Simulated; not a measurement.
Species: Bk LXVIII. Configuration: [Ar] 3d10 4s2 (the NIST ground configuration). Calculated with a radial shooting solver on a logarithmic mesh with Libxc functionals: scalar-relativistic Kohn-Sham, exchange-only LDA, spin-polarised, spherical densities, point nucleus.

Radial electron density D(r) = 4 pi r^2 rho(r):

r (bohr)  D(r) (e/bohr)
0.001329          41.65
0.001499          47.69
0.001676          53.90
0.00189           61.17
0.002131          69.04
0.002384          76.87
0.002688          85.68
0.00303           94.76
0.003417          103.9
0.003821          112.3
0.004309          120.7
0.004858          128.3
0.005477          134.6
0.006127          138.9
0.006908          141.7
0.007788          142.3
0.008781          140.7
0.009822          137.6
0.01107           132.9
0.01249           127.8
0.01397           123.7
0.01575           121.4
0.01775           122.6
0.02002           128.0
0.02239           137.1
0.02525           150.3
0.02846           164.9
0.03209           178.1
0.0359            186.2
0.04047           187.8
0.04563           181.3
0.05104           169.4
0.05755           154.3
0.06489           142.1
0.07316           137.7
0.08183           141.7
0.09226           151.9
0.104             161.3
0.1173            161.9
0.1312            150.4
0.1479            125.9
0.1668            94.80
0.188             65.11
0.2103            43.55
0.2371            28.12
0.2674            18.46
0.2991            12.22
0.3372            7.145
0.3802            3.528
0.4286            1.397
0.4794           0.4663
0.5406           0.1087
0.6095          0.01832
0.6872         0.002155
0.7686        0.0002036

D(r) has 3 maxima, at r = 0.00760, 0.0389, 0.112 bohr, and minima at 0.0161, 0.0732 bohr, inside which lie 1.85, 10.93 electrons.

Time and hardware: the run behind this took 0.17 s of wall time on one thread (processor not recorded).
